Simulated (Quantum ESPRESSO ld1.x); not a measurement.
Bk12+, configuration [Hg] 5f3 6p2. Method: Dirac Kohn-Sham, PBEsol, spin-unpolarised, spherical densities, point nucleus; open shells are shared between the two j in proportion to 2j + 1; computed with ld1.x of Quantum ESPRESSO 7.5.

Spin-orbit splittings of the eigenvalues, e(l+1/2) - e(l-1/2), with zeta = 2 splitting/(2l+1) and mean radii in bohr:

shell,occ.,splitting (eV),zeta (eV),<r> j=l-1/2,<r> j=l+1/2
2p,6,5000,3333,0.04176,0.05271
3p,6,1168,778.8,0.1271,0.1467
3d,10,229.2,91.70,0.1261,0.1318
4p,6,313.3,208.8,0.2908,0.3286
4d,10,56.46,22.59,0.3231,0.3341
4f,14,15.40,4.400,0.3183,0.3236
5p,6,80.88,53.92,0.6164,0.6918
5d,10,12.60,5.038,0.7501,0.7735
5f,3,2.354,0.6725,0.9342,0.9467
6p,2,21.42,14.28,1.247,1.376

Time and hardware: the calculation behind this needed 1.7 s of wall time on one thread (processor not recorded).
